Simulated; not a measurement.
Values are calculated unless marked as measured or tabulated.
Isoelectronic series with 57 electrons, each ion in its NIST ground configuration. Code: a radial shooting solver on a logarithmic mesh with Libxc functionals. Model: Dirac Kohn-Sham, PBE, spin-unpolarised, spherical densities, finite nucleus; open shells are shared between the two j in proportion to 2j + 1; Fermi nuclear charge, rms radius of each element as measured or else 0.836 A^(1/3) + 0.57 fm. Total energies (hartree) and orbital eigenvalues (Ry) (* marks an orbital that is empty in some or all of the ions):

| ion | configuration | E (hartree) | 5p3/2* | 5p1/2* |
|---|---|---|---|---|
| La | [Xe] 5d1 6s2 | -8497.1319 | -1.58963 | -1.77391 |
| Pr2+ | [Xe] 4f3 | -9241.5407 | -2.44571 | -2.65254 |
| Pm4+ | [Xe] 4f3 | -10023.5564 | -4.59384 | -4.89128 |
| Eu6+ | [Kr] 4d10 4f5 5s2 5p4 | -10842.3654 | -6.88623 | -7.26950 |
| Tb8+ | [Kr] 4d10 4f7 5s2 5p2 | -11700.2099 | -9.43765 | -9.92267 |
| Ho10+ | [Kr] 4d10 4f9 5s2 | -12597.8370 | -12.23508 | -12.83978 |
| Tm12+ | [Kr] 4d10 4f9 5s2 | -13535.6579 | -15.76336 | -16.54717 |
| Lu14+ | [Kr] 4d10 4f10 5s1 | -14513.0068 | -19.43923 | -20.41473 |
| Ta16+ | [Kr] 4d10 4f11 | -15532.0424 | -23.42020 | -24.61799 |
| Re18+ | [Kr] 4d10 4f11 | -16593.3725 | -27.97905 | -29.45858 |
| Ir20+ | [Kr] 4d10 4f11 | -17697.1970 | -32.89388 | -34.69925 |
| Au22+ | [Kr] 4d10 4f11 | -18844.4335 | -38.16170 | -40.34166 |
| Tl24+ | [Kr] 4d10 4f11 | -20036.0652 | -43.78069 | -46.38913 |
| Bi26+ | [Kr] 4d10 4f11 | -21273.1634 | -49.74981 | -52.84631 |
| At28+ | [Kr] 4d10 4f11 | -22556.9711 | -56.06858 | -59.71902 |
| Fr30+ | [Kr] 4d10 4f11 | -23888.3498 | -62.73703 | -67.01410 |
| Ac32+ | [Kr] 4d10 4f11 | -25269.5285 | -69.75539 | -74.73962 |
| Pa34+ | [Kr] 4d10 4f11 | -26701.4143 | -77.12433 | -82.90451 |
| Np36+ | [Kr] 4d10 4f11 | -28185.7611 | -84.84467 | -91.51894 |

Timing: 19 timed runs behind this needed 0.17 to 0.28 s of wall time each (median 0.2 s), on one thread (processor not recorded).
